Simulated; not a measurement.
All-electron atom: U79+ in [Ne] 3s2 3p1.

Method: scalar-relativistic Kohn-Sham, r2SCAN, spin-polarised, spherical densities, finite nucleus; open shells are filled with parallel spins first (spin-orbit coupling, left out, can overturn this in heavy ions); meta-GGA in the generalised Kohn-Sham scheme; Fermi nuclear charge, rms radius 5.8571 fm; computed with a radial shooting solver on a logarithmic mesh with Libxc functionals.

Energy parts (hartree):
total: -19383.0288
kinetic: 23978.6363
electron-nucleus: -44513.8583
Hartree: 1352.7216
exchange-correlation: -200.5283

Orbitals (lengths in bohr, moments of r in powers of bohr; r(max) is where P^2 peaks; r(90%) holds 90 % of the orbital's charge):
| orbital | occ. | eigenvalue (hartree) | r(90%) | r(max) | <r> |
|---|---|---|---|---|---|
| 1s up | 1 | -4548.125 | 0.0253 | 0.008127 | 0.01365 |
| 1s down | 1 | -4547.821 | 0.0253 | 0.008126 | 0.01365 |
| 2s up | 1 | -1068.760 | 0.0883 | 0.04802 | 0.05667 |
| 2s down | 1 | -1068.621 | 0.0883 | 0.04803 | 0.05667 |
| 2p up | 3 | -935.1886 | 0.0858 | 0.04091 | 0.05259 |
| 2p down | 3 | -934.9323 | 0.0858 | 0.04092 | 0.05259 |
| 3s up | 1 | -434.1571 | 0.201 | 0.1306 | 0.1377 |
| 3s down | 1 | -433.1187 | 0.201 | 0.1306 | 0.1378 |
| 3p up | 1 | -395.4127 | 0.206 | 0.1313 | 0.1387 |
| 3p down | 0 | -394.4100 | 0.206 | 0.1313 | 0.1387 |

The highest occupied level is 3p up at -10759.7 eV. Spin moment in Bohr magnetons: 1.

Cost: the calculation behind this needed 0.09 s on one thread (processor not recorded).
